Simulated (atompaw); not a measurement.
# Plane-wave convergence, PAW (atompaw) potential for Cd (Z = 48)

- Element: cadmium (Cd)
- Generator: atompaw 4.2.0.5
- Type: PAW
- Functional: PBE
- Relativity: scalar-relativistic
- Frozen core: [Ar] 3d10
- Valence charge: 20
- Reference configuration: 4s2 4p6 4d10 5s2 5p0
- Partial waves: 4s (bound): rc 1.55 bohr; 5s (bound): rc 2.15 bohr; 4p (bound): rc 1.50 bohr; 5p (bound, empty): rc 2.15 bohr; 4d (bound): rc 2.15 bohr; 4d channel at -0.3 Ry: rc 2.15 bohr
- Local potential: bessel scheme, radius 1.40 bohr
- Core correction: smooth core density matched at 1.25 bohr
- Augmentation charge: sinc compensation charge, radius 1.85 bohr; PAW radius 2.15 bohr; waves and projectors: custom rrkj gramschmidtortho

The pseudo-atom Hamiltonian at the reference potential is diagonalised in spherical Bessel functions j_l(qr) that vanish at 20 bohr, with q² up to the cutoff. All-electron valence levels (Ry): 4s -7.7848, 5s -0.4160, 4p -4.9220, 5p -0.0870, 4d -0.8624.

Q: How do the lowest levels (Ry) of each channel move with the cutoff, and are there ghosts?

A:

| cutoff (Ry) | s #1 | s #2 | p #1 | p #2 | d #1 | d #2 | f #1 | Σ f·Δε (mRy) |
| --- | --- | --- | --- | --- | --- | --- | --- | --- |
| 8 | -6.1983 | -0.4155 | -0.0887 | 0.0500 | -0.6052 | 0.0641 | 0.1124 | 34746.0 |
| 12 | -7.4823 | -0.4158 | -2.1664 | -0.0868 | -0.8006 | 0.0634 | 0.1124 | 17757.0 |
| 15 | -7.6662 | -0.4159 | -3.9519 | -0.0869 | -0.8366 | 0.0632 | 0.1124 | 6316.0 |
| 21 | -7.7788 | -0.4160 | -4.7119 | -0.0869 | -0.8612 | 0.0630 | 0.1124 | 1285.0 |
| 25 | -7.7832 | -0.4160 | -4.8658 | -0.0870 | -0.8619 | 0.0630 | 0.1124 | 346.1 |
| 35 | -7.7840 | -0.4160 | -4.9201 | -0.0870 | -0.8622 | 0.0629 | 0.1124 | 14.7 |
| 45 | -7.7847 | -0.4160 | -4.9210 | -0.0870 | -0.8623 | 0.0629 | 0.1124 | 7.6 |
| 50 | -7.7848 | -0.4160 | -4.9212 | -0.0870 | -0.8623 | 0.0629 | 0.1124 | 5.7 |
| 60 | -7.7848 | -0.4160 | -4.9218 | -0.0870 | -0.8624 | 0.0629 | 0.1124 | 1.9 |
| 70 | -7.7848 | -0.4160 | -4.9220 | -0.0870 | -0.8624 | 0.0629 | 0.1124 | 0.8 |
| 90 | -7.7848 | -0.4160 | -4.9220 | -0.0870 | -0.8624 | 0.0629 | 0.1124 | 0.5 |
| 400 | -7.7849 | -0.4160 | -4.9221 | -0.0870 | -0.8624 | 0.0629 | 0.1124 | 0.0 |

Result: no extra level below or beside the all-electron valence levels (s, p, d, f tested); 10 mRy is reached at 40 Ry and 1 mRy at 70 Ry.

Timing: the atompaw run behind this took 4 s of wall time on one thread (processor not recorded).
